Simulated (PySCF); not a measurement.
C₃H₈F₂Si, SMILES CCC[SiH](F)F. Heavy atoms are numbered as in [SiH:1]([F:2])([F:3])[CH2:4][CH2:5][CH3:6]. Hydrogens are named by the atom that carries them.

The structure is a stationary point at PBE-D3(BJ)/def2-SVP. One conformer was computed; it need not be the lowest.

Method: r2SCAN/def2-TZVP (PySCF).

Atomic charges (e), one atom of each kind:

| atom | IAO | meta-Löwdin |
|---|---|---|
| Si1 (SiH) | 1.48 | 1.32 |
| F2 | -0.53 | -0.50 |
| C4 (CH2) | -0.60 | -0.49 |
| C5 (CH2) | -0.24 | -0.18 |
| C6 (CH3) | -0.42 | -0.34 |
| H on Si1 | -0.17 | -0.13 |
| H on C4 | 0.16 | 0.13 |
| H on C5 | 0.14 | 0.11 |
| H on C6 | 0.14 | 0.11 |

Question: Give the Mayer and Wiberg (Löwdin basis) orders of the bonds. (Estimate from the structure and the level; the computed values follow.)

Answer: 
```json
[
 {"bond": "Si1–F2", "Mayer": "1.08", "Wiberg": "1.68"},
 {"bond": "Si1–F3", "Mayer": "1.07", "Wiberg": "1.67"},
 {"bond": "Si1–C4", "Mayer": "1.02", "Wiberg": "1.13"},
 {"bond": "C4–C5", "Mayer": "0.95", "Wiberg": "1.25"},
 {"bond": "C5–C6", "Mayer": "0.97", "Wiberg": "1.30"}
]
```
